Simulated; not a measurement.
Al, 13 electrons, occupied as [Ne] 3s2 3p1 (the NIST ground configuration).

All-electron calculation, non-relativistic Kohn-Sham, B86b exchange with PBE correlation, spin-unpolarised, spherical densities, point nucleus. Program: a radial shooting solver on a logarithmic mesh with Libxc functionals.

Energy parts (hartree):
total: -242.34315
kinetic: 241.94874
electron-nucleus: -578.61787
Hartree: 112.83830
exchange-correlation: -18.51231

Orbitals (lengths in bohr, moments of r in powers of bohr; r(max) is where P^2 peaks):
| orbital | occ. | eigenvalue (hartree) | r(max) | <r^2> | <r^4> | <1/r> |
|---|---|---|---|---|---|---|
| 1s | 2 | -55.43311 | 0.07868 | 0.01955 | 0.0009898 | 12.58 |
| 2s | 2 | -3.96062 | 0.4979 | 0.4726 | 0.4202 | 2.330 |
| 2p | 6 | -2.56269 | 0.4290 | 0.4636 | 0.4938 | 2.207 |
| 3s | 2 | -0.28481 | 2.089 | 7.570 | 99.74 | 0.5283 |
| 3p | 1 | -0.10033 | 2.637 | 14.22 | 398.7 | 0.3901 |

The highest occupied level is 3p at -2.730 eV. The electron density at the nucleus is 1407 e/bohr^3. Summed over all electrons, <r^2> = 33.13 bohr^2, which gives a Langevin (diamagnetic) susceptibility term of -26.2 x 10^-6 cm^3/mol. The density falls to 0.001 e/bohr^3 at r = 4.55 bohr. Virial ratio -V/T = 2.00163.

Timing: the calculation behind this took 0.09 s (wall time) on one thread (processor not recorded).
